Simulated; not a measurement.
The same substitution along the group B, Al, Ga, In.

Computed with an electronic-structure code on PBE0-D4/def2-TZVP structures; ΔE is electronic, products minus reactants. CCSD(T)/CBS is the MP2 limit (def2-TZVPP, def2-QZVPP) plus CCSD(T) − MP2 in def2-TZVPP, frozen cores. This one scheme is used for every species. DFT in def2-TZVPP. def2 core potentials past Kr. For Ga, In outer-core shells are correlated without core-valence functions, which leaves a few kJ/mol of doubt a bond. Scalar relativity is left out up to krypton. Each species was taken in one conformer, which may not be the lowest.

| reaction | CCSD(T)/CBS(def2) (kcal/mol) |
| --- | --- |
| `COB(O)S` + `CN[Si](O)(F)Cl` → `CN[Si](F)(Cl)OC` + `OB(O)S` | 2.1 |
| `C[O][Al]([OH])[SH]` + `CN[Si](O)(F)Cl` → `CN[Si](F)(Cl)OC` + `[OH][Al]([OH])[SH]` | ? |
| `C[O][Ga]([OH])[SH]` + `CN[Si](O)(F)Cl` → `CN[Si](F)(Cl)OC` + `[OH][Ga]([OH])[SH]` | -1.4 |
| `C[O][In]([OH])[SH]` + `CN[Si](O)(F)Cl` → `CN[Si](F)(Cl)OC` + `[OH][In]([OH])[SH]` | -2.0 |

Q: Fill in the missing values. (Best estimate.)

A: The calculation gave: `C[O][Al]([OH])[SH]` + `CN[Si](O)(F)Cl` → `CN[Si](F)(Cl)OC` + `[OH][Al]([OH])[SH]`: -2.0 kcal/mol.

Largest T1 diagnostic: 0.016, for `[OH][In]([OH])[SH]`.

Wall times of runs on species here: PBE0-D4/def2-TZVP vibrational analysis (3 runs), 67 s to 2.3 min each. They ran on 2 to 4 threads of Arm Neoverse V1 or Arm Neoverse V2 (where recorded). Some shared hosts; development build.
